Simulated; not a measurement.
Reactions of CH8O3Si2 (`O[SiH2]C[SiH](O)O`).

Program: an electronic-structure code. Geometries: PBE0-D4/def2-TZVP. ΔE: electronic, gas phase. CCSD(T)/CBS is the MP2 limit (def2-TZVPP, def2-QZVPP) plus CCSD(T) − MP2 in def2-TZVPP, frozen cores. This one scheme is used for every species. Functionals use def2-TZVPP. For Br outer-core shells are correlated without core-valence functions, which leaves a few kJ/mol of doubt a bond. Scalar relativity is left out up to krypton. Each species was taken in one conformer, which may not be the lowest.

| reaction | CCSD(T)/CBS(def2) (kJ/mol) |
| --- | --- |
| `O[SiH2]C[SiH](O)O` + `O[SiH2]F` → `O[SiH](O)O[SiH2]F` + `C[SiH2]O` | ? |
| `O[SiH2]C[SiH](O)O` + CH₃NH₂ → `CN[SiH](O)O` + `C[SiH2]O` | -50 |
| `O[SiH2]C[SiH](O)O` + CH₃OH → `CO[SiH](O)O` + `C[SiH2]O` | -97 |
| `O[SiH2]C[SiH](O)O` + `FBS` → `O[SiH2]SBF` + `C[SiH](O)O` | ? |
| `O[SiH2]C[SiH](O)O` + `O[Si](O)(O)S` → `O[SiH2]S[Si](O)(O)O` + `C[SiH](O)O` | -62 |
| `O[SiH2]C[SiH](O)O` + `O[SiH](F)F` → `O[SiH2]O[SiH](F)F` + `C[SiH](O)O` | -110 |
| `O[SiH2]C[SiH](O)O` + H–F → `O[SiH](O)CF` + `O[SiH3]` | 147 |
| `O[SiH2]C[SiH](O)O` + `N[Si](O)(O)O` → `O[SiH2]N[Si](O)(O)O` + `C[SiH](O)O` | -63 |
| `O[SiH2]C[SiH](O)O` + `[SiH3]P` → `O[SiH2]P[SiH3]` + `C[SiH](O)O` | ? |
| `O[SiH2]C[SiH](O)O` + HBr → `O[SiH](O)Br` + `C[SiH2]O` | -84 |

(1) Fill in the missing values. (Best estimate.)

Largest T1 diagnostic: 0.014, for `FBS`.

## Answers

(1) The calculation gave: `O[SiH2]C[SiH](O)O` + `O[SiH2]F` → `O[SiH](O)O[SiH2]F` + `C[SiH2]O`: -112.9 kJ/mol; `O[SiH2]C[SiH](O)O` + `FBS` → `O[SiH2]SBF` + `C[SiH](O)O`: -46.1 kJ/mol; `O[SiH2]C[SiH](O)O` + `[SiH3]P` → `O[SiH2]P[SiH3]` + `C[SiH](O)O`: -11.9 kJ/mol.

Wall-clock times of runs on species here (2 to 14 atoms): PBE0-D4/def2-TZVPP single point (24 runs), 0.15 to 10 s each on 2 to 4 threads, plus one NVIDIA H100 GPU for 3 of the runs; PBE0-D4/def2-TZVP vibrational analysis (16 runs), 1.2 s to 3.1 min each on 2 to 4 threads. They ran on various AMD EPYC, Arm Neoverse and Intel Xeon processors (where recorded). Some hosts and some GPUs were shared with other jobs. The program was a development build.
